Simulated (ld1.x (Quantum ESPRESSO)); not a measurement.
## Logarithmic derivatives: curium (Cm), TM

ld1.x (Quantum ESPRESSO) 7.5 input, shortened:

```
&input
   title='Cm', zed=96., rel=1, dft='PBESOL', iswitch=3,
   config='[Rn] 5f7 6d1 7s2 7p0'
 /
 &inputp
   pseudotype=2, tm=.true., lloc=-2, rcloc=1.30,
   nlcc=.false.
 /
4
6S  1  0   2.00   0.00  1.30  1.30  0.0
6P  2  1   6.00   0.00  2.00  2.00  0.0
6D  3  2   1.00   0.00  4.10  4.10  0.0
5F  4  3   7.00   0.00  1.40  1.40  0.0
 &test
   configts(1)='5f7 6s2 6p6 6d1 7s2 7p0'
 /
```

Occupied shells without a wave of their own: 7s. They enter only through the test configuration that unscreens the potential.

The phase is arctan(r·u′/u) with u = r·R(r), unwrapped; energies in Ry, scanned from -6 to 5 Ry. A pole is an energy at which the radial function vanishes at the test radius. The pseudo phase is shifted by a multiple of π to meet the all-electron one at the reference energy, and phase errors are pseudo minus all-electron; the curves can meet again beyond the range given. Levels narrower than the energy grid can be missing from the lists of poles. n/a: not evaluated, since a narrow level or a reset projector energy made the automatic matching unsafe.

| channel | radius (bohr) | reference energy (Ry) | poles, all-electron | poles, pseudo | unbroken range about the reference energy with phases within 0.05 rad | phase error 1 Ry above the reference energy (rad) |
| --- | --- | --- | --- | --- | --- | --- |
| s | 4.45 | -4.12 | 0.08, 3.00 | -0.38, 2.58 | n/a | n/a |
| p | 4.45 | -1.91 | 0.87, 4.14 | -2.54, 0.25, 2.27, 4.56 | n/a | n/a |
| d | 4.45 | -0.15 | 0.02, 2.20 | -0.56, 1.70, 4.54 | not even at the reference energy | -1.722 |
| f | 4.45 | -0.50 | -0.49, 1.57, 4.28 | -1.12, 1.05, 3.76 | not even at the reference energy | -1.914 |

A Bessel basis up to 400 Ry misses an occupied level by 0.64 Ry, so cutoffs and ghosts were not judged. The potential misses its own reference levels by up to 8.8 eV, so it is not fit for use.

Phases in the p channel:

| E (Ry) | all-electron | pseudo |
| --- | --- | --- |
| -6.00 | 1.477 | 1.473 |
| -5.74 | 1.474 | 1.471 |
| -5.48 | 1.472 | 1.468 |
| -5.22 | 1.469 | 1.465 |
| -4.96 | 1.467 | 1.462 |
| -4.70 | 1.464 | 1.458 |
| -4.44 | 1.460 | 1.454 |
| -4.18 | 1.456 | 1.450 |
| -3.92 | 1.452 | 1.445 |
| -3.66 | 1.448 | 1.440 |
| -3.40 | 1.443 | 1.433 |
| -3.14 | 1.437 | 1.425 |
| -2.88 | 1.430 | 1.415 |
| -2.62 | 1.422 | 1.392 |
| -2.36 | 1.411 | -1.738 |
| -2.10 | 1.395 | -1.758 |
| -1.84 | -1.728 | -1.780 |
| -1.58 | -1.762 | -1.809 |
| -1.32 | -1.788 | -1.855 |
| -1.06 | -1.821 | -1.936 |
| -0.80 | -1.874 | -2.131 |
| -0.54 | -1.970 | -2.973 |
| -0.28 | -2.216 | -4.285 |
| -0.02 | -3.230 | -4.589 |
| 0.24 | -4.306 | -4.708 |
| 0.50 | -4.572 | -4.786 |
| 0.76 | -4.681 | -4.867 |
| 1.02 | -4.750 | -5.002 |
| 1.28 | -4.809 | -5.496 |
| 1.54 | -4.875 | -7.288 |
| 1.80 | -4.979 | -7.675 |
| 2.06 | -5.226 | -7.794 |
| 2.32 | -6.279 | -7.868 |
| 2.58 | -7.365 | -7.946 |
| 2.84 | -7.616 | -8.097 |
| 3.10 | -7.713 | -9.170 |
| 3.36 | -7.767 | -10.682 |
| 3.62 | -7.803 | -10.854 |
| 3.88 | -7.831 | -10.918 |
| 4.14 | -7.854 | -10.955 |
| 4.40 | -7.875 | -10.982 |
| 4.66 | -7.896 | -11.004 |
| 4.92 | -7.919 | -11.025 |

The calculation behind this took 12 s of wall time on one thread (processor not recorded).
